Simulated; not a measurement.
All-electron atom: Th II in [Rn] 6d1 7s2.

Method: scalar-relativistic Kohn-Sham, LB94 model potential, spin-polarised, spherical densities, finite nucleus; open shells are filled with parallel spins first (spin-orbit coupling, left out, can overturn this in heavy ions); Fermi nuclear charge, rms radius 5.7848 fm; computed with a radial shooting solver on a logarithmic mesh with Libxc functionals.

Energy parts (eV):
part                   energy
kinetic             839633.07
electron-nucleus  -1815282.80
Hartree             268684.55
(The LB94 potential has no energy functional, so no total or exchange-correlation energy is given.)

Orbitals (lengths in bohr, moments of r in powers of bohr; <r^-3> diverges for s and p1/2; r(max) is where P^2 peaks; r(90%) holds 90 % of the orbital's charge):
orbital  occ.  eigenvalue (eV)  <r^-3>    r(max)  r(90%)      <r^2>
1s down     1        -110260.5       -  0.008446  0.0260  0.0002778
1s up       1        -110260.5       -  0.008446  0.0260  0.0002778
2s up       1        -20479.11       -   0.04991  0.0923   0.004160
2s down     1        -20479.11       -   0.04991  0.0923   0.004160
2p up       3        -17157.41   43540   0.04238  0.0895   0.003676
2p down     3        -17157.41   43540   0.04238  0.0895   0.003676
3s up       1        -5150.386       -    0.1411   0.224    0.02664
3s down     1        -5150.379       -    0.1411   0.224    0.02664
3p up       3        -4222.609   10460    0.1433   0.234    0.02831
3p down     3        -4222.602   10460    0.1433   0.234    0.02831
3d up       5        -3386.268    1186    0.1170   0.220    0.02354
3d down     5        -3386.255    1186    0.1170   0.220    0.02354
4s up       1        -1305.257       -    0.3151   0.475     0.1243
4s down     1        -1305.240       -    0.3151   0.475     0.1243
4p up       3        -1002.984    2694    0.3358   0.515     0.1443
4p down     3        -1002.971    2694    0.3358   0.515     0.1443
4d up       5        -687.5715   277.7    0.3395   0.548     0.1579
4d down     5        -687.5613   277.7    0.3395   0.548     0.1579
4f up       7        -349.6507   61.65    0.2961   0.573     0.1600
4f down     7        -349.6425   61.65    0.2961   0.573     0.1600
5s up       1        -298.6526       -    0.6575   0.982     0.5400
5s down     1        -298.6244       -    0.6574   0.982     0.5400
5p up       3        -205.5508   627.7    0.7314    1.11     0.6875
5p down     3        -205.5178   627.7    0.7314    1.11     0.6877
5d up       5        -105.4891   51.81    0.8339    1.34     0.9685
5d down     5        -105.4851   51.76    0.8340    1.34     0.9697
6s down     1         -59.1097       -     1.395    2.14      2.548
6s up       1         -58.9051       -     1.394    2.14      2.549
6p down     3         -35.6082   111.5     1.658    2.63      3.772
6p up       3         -35.4250   110.9     1.659    2.64      3.800
7s up       1         -13.9967       -     3.245    5.12      14.40
6d up       1         -13.6970   5.154     2.307    4.11      8.686
7s down     1         -13.6552       -     3.223    5.13      14.38
6d down     0         -13.5944   5.391     2.284    4.05      8.448

The highest occupied level is 7s down at -13.655 eV. The spin density at the nucleus is -1.878 e/bohr^3 (1s 0.043, 2s -0.409, 3s 0.393, 4s 0.388, 5s -1.124, 6s 2.228, 7s -3.397). Spin moment in Bohr magnetons: 1. The density falls to 0.001 e/bohr^3 at r = 5.00 bohr. Summed over all electrons, <r^2> = 85.60 bohr^2, which gives a Langevin (diamagnetic) susceptibility term of -67.8 x 10^-6 cm^3/mol.

Cost: the run behind this took 4.4 s on one thread (processor not recorded).
